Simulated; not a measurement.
Q: Neutral nobelium: order these configurations by energy. Method: scalar-relativistic Kohn-Sham, r2SCAN, spin-polarised, spherical densities, finite nucleus; meta-GGA in the generalised Kohn-Sham scheme; Fermi nuclear charge, rms radius of each element as measured or else 0.836 A^(1/3) + 0.57 fm; computed with a radial shooting solver on a logarithmic mesh with Libxc functionals. Open shells are filled with parallel spins first. [Rn] 5f13 6d1 7s2; [Rn] 5f13 7s2 7p1; [Rn] 5f14 6d1 7s1; [Rn] 5f14 7s1 7p1; [Rn] 5f14 7s2.

A: From the lowest, in eV above it: [Rn] 5f14 7s2 0.000; [Rn] 5f14 7s1 7p1 2.833; [Rn] 5f14 6d1 7s1 3.294; [Rn] 5f13 6d1 7s2 7.735; [Rn] 5f13 7s2 7p1 8.384.

Time and hardware: 5 timed runs behind this needed 0.33 to 4 s of wall time each (median 0.36 s), on one thread (processor not recorded).
